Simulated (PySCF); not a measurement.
Several molecules and their computed UV-vis stick spectra, shuffled. Computed, not measured: TDDFT PBE0/def2-SVPD, vertical, gas phase, core orbitals frozen in the response, def2 core potentials past Kr (PySCF). Geometries: PBE0-D3(BJ)/def2-SVP; one conformer of each isolated species. Triplets are in the Tamm–Dancoff approximation. Atoms past krypton carry core potentials; spin–orbit coupling is left out. Ions are computed without counter-ions or solvent.

A. `C#[C][W-](<-[C-]#[O+])(<-[C-]#[O+])(<-[C-]#[O+])(<-[C-]#[O+])<-[C-]#[O+]`
B. `C[NH][Sn]([Cl])([NH]C)[NH]C`
C. `[SiH3]OC1CC1`
D. `OP(O)O`

Lowest singlet levels (six at most, fewer where fewer were computed) with oscillator strengths:

1. 186 nm (f 0.002); 172 nm (f 0.013); 167 nm (f 0.016); 161 nm (f 0.012); 160 nm (f 0.016); 157 nm (f 0.025); T1 6.43 eV
2. 269 nm (f 0.053); 265 nm (f 0.014); 248 nm (f 0.078); 203 nm (f 0.001); 202 nm (f 0.002); 196 nm (f 0.010); T1 4.08 eV
3. 406 nm (f 0.000); 400 nm (f 0.000); 388 nm (f 0.016 summed over 2 states); 384 nm (f 0.000); 379 nm (f 0.012); 335 nm (f 0.001 summed over 2 states); T1 2.79 eV
4. 194 nm (f 0.112); 193 nm (f 0.108); 190 nm (f 0.003); 155 nm (f 0.006); 154 nm (f 0.006); 150 nm (f 0.252); T1 5.08 eV

Question: Match each spectrum to its molecule.

Answer: 1 = C, 2 = B, 3 = A, 4 = D.
- A: S1 at 3.05 eV, HOMO-1/HOMO→LUMO+1/LUMO+2 (≥80%); for S1 the Löwdin share of tungsten is 34% in HOMO and at most 13% in LUMO+1; HOMO -2.16 and LUMO 2.20 eV; point group C4v, 3 of its 8 listed states under f = 0.0005.
- B: S1 at 4.61 eV, HOMO→LUMO (96%); Löwdin shares by element: HOMO nitrogen 64%, carbon 8% or more (atoms not listed hold the other 29%); LUMO tin 30%, nitrogen 22% or more, chlorine 20% (atoms not listed hold the other 28%); HOMO -6.75 and LUMO -0.96 eV.
- C: S1 at 6.66 eV, HOMO→LUMO (97%); Löwdin shares by element: HOMO carbon 50%, oxygen 34% (atoms not listed hold the other 17%); LUMO silicon 40%, hydrogen 33% or more (atoms not listed hold the other 27%); HOMO -7.64 and LUMO 0.31 eV.
- D: S1 at 6.39 eV, HOMO→LUMO (98%); Löwdin shares by element: HOMO oxygen 50%, phosphorus 47%; LUMO oxygen 55%, phosphorus 28% (atoms not listed hold the other 17%); HOMO -7.23 and LUMO 0.27 eV.

A slash joins orbitals within 0.01 eV of each other, whose weights are summed (≥ marks a lower bound).

Without π bonds the low states are Rydberg-like; a valence basis with one diffuse set may place them up to an eV too high.

Timing: 4 timed runs behind this (TDDFT PBE0/def2-SVPD; inputs of 7 to 20 atoms) needed 7.5 s to 4.2 min of wall time each, on one thread of various Arm Neoverse and Intel Xeon processors. The hosts were shared, so the times are rough.
